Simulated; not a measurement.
Consider the ligand exchange at the Si–I bond: `I[SiH]1NCN1` + NH₃ → `N[SiH]1NCN1` + HI.

Calculated with an electronic-structure code (gas phase, PBE0-D4/def2-TZVP geometries, no zero-point term in ΔE). CCSD(T)/CBS adds triple-zeta CCSD(T) − MP2 to the extrapolated MP2 energy (def2 sets, frozen cores). This one scheme is used for every species. Functionals use def2-TZVPP. B3LYP here is the variant with VWN-RPA as its local correlation; programs differ in this. def2 core potentials past Kr. For I outer-core shells are correlated without core-valence functions, which leaves a few kJ/mol of doubt a bond. Each species was taken in one conformer, which may not be the lowest.

`I[SiH]1NCN1`:

Z-matrix (Å, degrees):
```
Si
N 1 1.714
C 1 2.269 2 40.4
I 1 2.467 2 117.0 3 104.4
N 1 1.714 2 79.7 3 -10.9
H 1 1.477 2 119.7 3 -129.2
H 2 1.004 1 132.6 3 -132.6
H 3 1.097 1 134.0 2 -81.7
H 3 1.098 1 116.8 2 98.3
H 5 1.004 1 132.9 2 144.0
```

NH₃:

```xyz
4

N    -0.232   -0.060    0.148
H     0.473   -0.781    0.242
H    -0.432    0.033   -0.840
H     0.191    0.809    0.449
```

`N[SiH]1NCN1`:

Cartesian coordinates in Å:
```
N 1.650 0.743 -1.083
Si 0.424 0.669 0.087
N 0.166 -0.792 0.981
C -1.211 -0.899 0.484
N -1.189 0.278 -0.383
H 2.327 1.485 -1.100
H 1.858 0.002 -1.731
H 0.633 1.931 0.848
H 0.349 -1.019 1.944
H -1.393 -1.833 -0.065
H -1.956 -0.818 1.288
H -1.660 0.254 -1.269
```

HI:

```xyz
2

I    -0.589   -0.386    0.391
H     0.589    0.386   -0.391
```

| species | B3LYP-D4 energy (Eh) |
| --- | --- |
| `I[SiH]1NCN1` | -738.08396 |
| NH₃ | -56.58929 |
| `N[SiH]1NCN1` | -496.25935 |
| HI | -298.40630 |

Task: Work out ΔE.

Result: ΔE = (-496.25935) + (-298.40630) − (-738.08396) − (-56.58929) = 0.00760 Eh = +20.0 kJ/mol. CCSD(T)/CBS gives +24.0 kJ/mol.

Largest T1 diagnostic among the species: 0.011.

The D4 term adds +4.4 kJ/mol with B3LYP and +2.4 kJ/mol with PBE0; it sums over pairs of atoms, weighted by their polarisabilities, and B3LYP, whose exchange is more repulsive, gets the larger term.

Wall-clock times of runs on species here (2 to 12 atoms): PBE0-D4/def2-TZVPP single point (4 runs), 0.35 to 4 s each; B3LYP-D4/def2-TZVPP single point (4 runs), 0.4 to 6.5 s each; PBE0-D4/def2-TZVP vibrational analysis (3 runs), 3.6 s to 3.1 min each; PBE0-D4/def2-TZVP relaxation (4 runs), 2 to 36 s each; CCSD(T)/def2-TZVPP single point (4 runs), 0.8 s to 5.5 min each. They ran on 2 to 4 threads of various AMD EPYC and Arm Neoverse processors (where recorded). Some hosts were shared, so the times are rough. The program was a development build.
